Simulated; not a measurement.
Computed with frozen-core CCSD(T)/def2-SVPD // PBE0-D3(BJ)/def2-SVP run with an electronic-structure code.

Input:
```yaml
crystal:
  periodic: [false, false, false]
  atoms:
    - { symbol: B, position_ang: [-0.001826, -0.00008, 0.00162] }
    - { symbol: B, position_ang: [1.616985, 0.000973, 0.002191] }
    - { symbol: B, position_ang: [0.494263, 1.579901, 0.001647] }
    - { symbol: B, position_ang: [-1.326857, 0.958455, 0.000863] }
    - { symbol: B, position_ang: [-1.32697, -0.95788, -0.001487] }
    - { symbol: B, position_ang: [0.496904, -1.579546, -0.001325] }
    - { symbol: B, position_ang: [3.28971, -0.001338, 0.003561] }
    - { symbol: B, position_ang: [2.758799, 1.440609, 0.003383] }
    - { symbol: B, position_ang: [1.835336, 2.72063, 0.002489] }
    - { symbol: B, position_ang: [0.439224, 3.288004, 0.001459] }
    - { symbol: B, position_ang: [-1.051431, 2.799618, 0.001135] }
    - { symbol: B, position_ang: [-2.483163, 2.176363, 0.001147] }
    - { symbol: B, position_ang: [-3.114304, 0.795103, 0.000077] }
    - { symbol: B, position_ang: [-3.114855, -0.792856, -0.001987] }
    - { symbol: B, position_ang: [-2.484116, -2.174439, -0.004287] }
    - { symbol: B, position_ang: [-1.053447, -2.799353, -0.004847] }
    - { symbol: B, position_ang: [0.436932, -3.288196, -0.004679] }
    - { symbol: B, position_ang: [1.834049, -2.723751, -0.002045] }
    - { symbol: B, position_ang: [2.754869, -1.442318, 0.001085] }
basis:
  gaussian: { orbitals: def2-SVPD }
correlation:
  method: ccsd_t
total_charge: -1
```

Output:

```
Functional definition: HF
3756 factors; integrals over basis functions are off by at most 5.7e-4 eV
mean field evaluation 1: about -12730.9524 eV, gradient 4.0e1 eV
mean field evaluation 2: about -12733.2506 eV, gradient 4.0e1 eV
mean field evaluation 4: about -12740.8632 eV, gradient 1.4e1 eV
mean field evaluation 8: about -12741.6154 eV, gradient 7.6e-1 eV
mean field evaluation 16: about -12741.6254 eV, gradient 2.9e-6 eV
mean field evaluation 32: about -12741.2519 eV, gradient 8.7e0 eV
mean field evaluation 64: about -12735.8796 eV, gradient 1.0e1 eV
mean field evaluation 96: about -12735.2398 eV, gradient 1.2e-1 eV
mean field evaluation 128: about -12722.7932 eV, gradient 4.9e1 eV
mean field evaluation 160: about -12735.2434 eV, gradient 1.5e-3 eV
mean field evaluation 192: about -12735.0756 eV, gradient 4.0e-3 eV
mean field evaluation 224: about -12733.8675 eV, gradient 1.3e-2 eV
mean field evaluation 256: about -12735.3182 eV, gradient 1.9e-3 eV
mean field -12741.62543568 eV, -468.2460981773 hartree, gradient 4.0e-6 eV, S^2 0.000000; 2 other end points of the search recorded, 0 dependent functions left out
19 core orbitals not correlated
reference -12741.62543568 eV, -468.2460981773 hartree; 29, 29 occupied and 332, 332 virtual orbitals, 3756 factors
second order -48.00596351 eV of doubles, -0.00000000 eV of singles
cycle   1  -43.58824641 eV  change     4.4e0 eV  update   3.5e-1
cycle   2  -45.97366345 eV  change    -2.4e0 eV  update   1.8e-1
cycle   3  -46.42649307 eV  change   -4.5e-1 eV  update   5.7e-2
cycle   4  -46.46657768 eV  change   -4.0e-2 eV  update   2.2e-2
cycle   5  -46.45215728 eV  change    1.4e-2 eV  update   1.4e-2
cycle   6  -46.45369661 eV  change   -1.5e-3 eV  update   8.5e-3
cycle   7  -46.45288882 eV  change    8.1e-4 eV  update   4.2e-3
cycle   8  -46.45116380 eV  change    1.7e-3 eV  update   1.9e-3
cycle   9  -46.45164534 eV  change   -4.8e-4 eV  update   6.7e-4
cycle  10  -46.45239835 eV  change   -7.5e-4 eV  update   2.9e-4
cycle  11  -46.45207353 eV  change    3.2e-4 eV  update   1.2e-4
cycle  12  -46.45207178 eV  change    1.7e-6 eV  update   5.8e-5
perturbative correction -4.20294363 eV, -0.1544553294 hartree
Total energy: -12792.28045109 eV, -470.1076356583 hartree
```

Cost: about 7 core-hours (a rough figure).
